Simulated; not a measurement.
A geometry relaxed with PBE0-D3(BJ)/def2-TZVP run with an electronic-structure code, charge 1, multiplicity 1:

```xyz
4

N     -0.8118     0.4215     0.0039
S      0.6742     0.6804     0.0161
H     -1.1553    -0.5484    -0.0160
H      1.2929    -0.5534    -0.0039
```

Question: Write the SMILES and the bond lengths and angles.

Answer: `[NH+]S`
Bonds (Å): N1–S2 1.509, N1–H3 1.029, S2–H4 1.380. Angles (°): S2–N1–H3 119.4, N1–S2–H4 106.7.
